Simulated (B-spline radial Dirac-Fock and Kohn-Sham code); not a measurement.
# Compton profile of Pu⁸⁵⁺

System: plutonium as Pu⁸⁵⁺, configuration 1s2 2s2 2p5.

Input file task.json (cfg lists n, l and occupation; rrms is the nuclear radius in fm):

```json
{"items": [{
  "Z": 94,
  "q": 85,
  "cfg": [[1, 0, 2], [2, 0, 2], [2, 1, 5]],
  "A": 244,
  "rrms": 5.8948,
  "do": ["scatter"],
  "s": [0.0, 0.05, 0.1, 0.15, 0.2, 0.25, 0.3, 0.35, 0.4, 0.45, 0.5, 0.6, 0.7, 0.8, 0.9, 1.0, 1.1, 1.2, 1.4, 1.6, 1.8, 2.0, 2.5, 3.0, 3.5, 4.0, 5.0, 6.0],
  "pz": [0, 0.1, 0.2, 0.3, 0.4, 0.5, 0.6, 0.8, 1.0, 1.2, 1.4, 1.6, 1.8, 2.0, 2.5, 3.0, 4.0, 5.0, 7.0, 10.0, 15.0, 20.0, 30.0, 40.0, 60.0, 100.0],
  "hv_scatter": [2000, 5000, 17479.3, 20000, 30000, 100000, 200000, 1000000]
}]}
```

Run with: `python xray_run.py task.json out`

Level of theory: the impulse approximation on configuration-average Dirac-Fock orbitals; a B-spline atomic structure program. pz is in atomic units of momentum; subshell profiles are per electron, for a selection of subshells; open shells are spread over both j values by their weights.

| pz | J total | J 1s1/2 | J 2s1/2 | J 2p3/2 |
| --- | --- | --- | --- | --- |
| 10 | 0.1198 | 0.00698 | 0.0194 | 0.0142 |
| 15 | 0.1053 | 0.00677 | 0.0141 | 0.0133 |
| 20 | 0.08851 | 0.00648 | 0.00916 | 0.0118 |
| 30 | 0.05691 | 0.00576 | 0.00302 | 0.00781 |
| 40 | 0.03506 | 0.00493 | 0.00101 | 0.00435 |
| 60 | 0.01482 | 0.00336 | 0.000625 | 0.00112 |
| 100 | 0.004242 | 0.00138 | 0.000362 | 9.20e-05 |

Task: What is the peak value J(0), and which subshell contributes most to it?

Result: J(0) = 0.1329. The 2s1/2 subshell gives the largest part, 38 %.

Mean momentum ⟨p⟩ by subshell (a.u.): 1s1/2 116, 2s1/2 42.2, 2p1/2 54.3, 2p3/2 43.4.

Values without a named source are computed, but for edge energies of neutral atoms, which are taken from tables.
